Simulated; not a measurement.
Program: an electronic-structure code.

Input file:

```yaml
crystal:
  periodic: [false, false, false]
  atoms:
    - { symbol: Si, position_ang: [-1.1505, -1.4736, -0.6267] }
    - { symbol: C, position_ang: [-0.2203, -0.7784, 0.7778] }
    - { symbol: Si, position_ang: [1.3979, -0.25, 0.0569] }
    - { symbol: O, position_ang: [1.4816, 1.0316, -0.8536] }
    - { symbol: Si, position_ang: [0.7704, 2.4207, -0.5855] }
    - { symbol: H, position_ang: [-1.4844, -0.3717, -1.6595] }
    - { symbol: H, position_ang: [-0.4741, -2.5658, -1.2856] }
    - { symbol: H, position_ang: [-2.4637, -1.9204, -0.1491] }
    - { symbol: H, position_ang: [-0.0578, -1.5423, 1.5694] }
    - { symbol: H, position_ang: [-0.7195, 0.0571, 1.3028] }
    - { symbol: H, position_ang: [2.3683, -0.0152, 1.2119] }
    - { symbol: H, position_ang: [-0.6859, 2.3128, -0.4049] }
    - { symbol: H, position_ang: [1.2585, 3.0605, 0.6607] }
basis:
  gaussian: { orbitals: def2-SVP }
hamiltonian:
  xc: pbe0
neb:
  order_check: false
  images: 0
  f_tol: 0.05
  max_iterations: 8
  final_atoms:
    - { symbol: Si, position_ang: [-1.1505, -1.4736, -0.6267] }
    - { symbol: C, position_ang: [-0.2203, -0.7784, 0.7778] }
    - { symbol: Si, position_ang: [1.3979, -0.25, 0.0569] }
    - { symbol: O, position_ang: [1.4816, 1.0316, -0.8536] }
    - { symbol: Si, position_ang: [0.7704, 2.4207, -0.5855] }
    - { symbol: H, position_ang: [-1.4844, -0.3717, -1.6595] }
    - { symbol: H, position_ang: [-0.4741, -2.5658, -1.2856] }
    - { symbol: H, position_ang: [-2.4637, -1.9204, -0.1491] }
    - { symbol: H, position_ang: [-0.0578, -1.5423, 1.5694] }
    - { symbol: H, position_ang: [-0.7195, 0.0571, 1.3028] }
    - { symbol: H, position_ang: [2.3683, -0.0152, 1.2119] }
    - { symbol: H, position_ang: [-0.24925, 2.76488, -1.58895] }
    - { symbol: H, position_ang: [1.73144, 3.55016, -0.62177] }
  initial_path:
    images:
      - { positions_ang: [[-1.1505, -1.4736, -0.6267], [-0.2203, -0.7784, 0.7778], [1.3979, -0.25, 0.0569], [1.4816, 1.0316, -0.8536], [0.7704, 2.4207, -0.5855], [-1.4844, -0.3717, -1.6595], [-0.4741, -2.5658, -1.2856], [-2.4637, -1.9204, -0.1491], [-0.0578, -1.5423, 1.5694], [-0.7195, 0.0571, 1.3028], [2.3683, -0.0152, 1.2119], [-0.6859, 2.3128, -0.4049], [1.2585, 3.0605, 0.6607]] }
      - { positions_ang: [[-1.15378856, -1.48359024, -0.62562241], [-0.22062158, -0.81563665, 0.78947677], [1.39001561, -0.2595228, 0.07368551], [1.4603449, 1.04293426, -0.80612261], [0.74155982, 2.41953448, -0.50188265], [-1.50049863, -0.36068658, -1.62980344], [-0.47387253, -2.55459959, -1.3131259], [-2.46131683, -1.95033514, -0.15249957], [-0.04882254, -1.59635582, 1.56151202], [-0.72239931, 0.003286, 1.33624888], [2.36504492, -0.04539985, 1.22841636], [-0.69608137, 2.39295692, -0.52510065], [1.34093609, 3.17271501, 0.57941767]] }
      - { positions_ang: [[-1.15707712, -1.49358048, -0.62454481], [-0.22094316, -0.8528733, 0.80115355], [1.38213123, -0.26904561, 0.09047102], [1.43908981, 1.05426851, -0.75864522], [0.71271965, 2.41836895, -0.41826529], [-1.51659727, -0.34967315, -1.60010688], [-0.47364507, -2.54339919, -1.34065179], [-2.45893367, -1.98027029, -0.15589913], [-0.03984507, -1.65041164, 1.55362403], [-0.72529861, -0.05052799, 1.36969776], [2.36178984, -0.07559969, 1.24493272], [-0.70626273, 2.47311384, -0.64530129], [1.42337218, 3.28493003, 0.49813533]] }
      - { positions_ang: [[-1.16036567, -1.50357073, -0.62346722], [-0.22126473, -0.89010995, 0.81283032], [1.37424684, -0.27856841, 0.10725654], [1.41783471, 1.06560277, -0.71116782], [0.68387947, 2.41720343, -0.33464794], [-1.5326959, -0.33865973, -1.57041031], [-0.4734176, -2.53219878, -1.36817769], [-2.4565505, -2.01020543, -0.1592987], [-0.03086761, -1.70446746, 1.54573605], [-0.72819792, -0.10434199, 1.40314664], [2.35853476, -0.10579954, 1.26144908], [-0.7164441, 2.55327077, -0.76550194], [1.50580827, 3.39714504, 0.416853]] }
      - { positions_ang: [[-1.15707712, -1.49358048, -0.62454481], [-0.22094316, -0.8528733, 0.80115355], [1.38213123, -0.26904561, 0.09047102], [1.43908981, 1.05426851, -0.75864522], [0.71271965, 2.41836895, -0.41826529], [-1.51659727, -0.34967315, -1.60010688], [-0.47364507, -2.54339919, -1.34065179], [-2.45893367, -1.98027029, -0.15589913], [-0.03984507, -1.65041164, 1.55362403], [-0.72529861, -0.05052799, 1.36969776], [2.36178984, -0.07559969, 1.24493272], [-0.56071273, 2.62380718, -1.03998463], [1.58101885, 3.44815003, 0.07064533]] }
      - { positions_ang: [[-1.15378856, -1.48359024, -0.62562241], [-0.22062158, -0.81563665, 0.78947677], [1.39001561, -0.2595228, 0.07368551], [1.4603449, 1.04293426, -0.80612261], [0.74155982, 2.41953448, -0.50188265], [-1.50049863, -0.36068658, -1.62980344], [-0.47387253, -2.55459959, -1.3131259], [-2.46131683, -1.95033514, -0.15249957], [-0.04882254, -1.59635582, 1.56151202], [-0.72239931, 0.003286, 1.33624888], [2.36504492, -0.04539985, 1.22841636], [-0.40498137, 2.69434359, -1.31446731], [1.65622942, 3.49915501, -0.27556233]] }
      - { positions_ang: [[-1.1505, -1.4736, -0.6267], [-0.2203, -0.7784, 0.7778], [1.3979, -0.25, 0.0569], [1.4816, 1.0316, -0.8536], [0.7704, 2.4207, -0.5855], [-1.4844, -0.3717, -1.6595], [-0.4741, -2.5658, -1.2856], [-2.4637, -1.9204, -0.1491], [-0.0578, -1.5423, 1.5694], [-0.7195, 0.0571, 1.3028], [2.3683, -0.0152, 1.2119], [-0.24925, 2.76488, -1.58895], [1.73144, 3.55016, -0.62177]] }
```

Launched with:

```bash
$ dft run input.yaml --threads 2 --pin off --max-ram 3072MiB --backend cpu --events-out ev --progress --plain --runs-dir out
```

Q: Does this input run?

A: The program refused the input.

```
Error: 2 input errors — fix all and re-run
  1. invalid value for `neb.images`: must be ≥ 1; got 0
  2. invalid value for `neb.initial_path`: its number of entries is 7 where neb.images is 0 — a listed band holds both endpoints and every movable image in path order, neb.images + 2 = 2 entries, and is never re-spaced: set neb.images to 5, or list 2 entries
```

The PBE0/def2-SVP path search behind this (13 atoms in its input) lasted 0.02 s of wall time on 2 threads of Intel Xeon Platinum 8375C (Ice Lake). The host was shared with other jobs. The program was a development build.
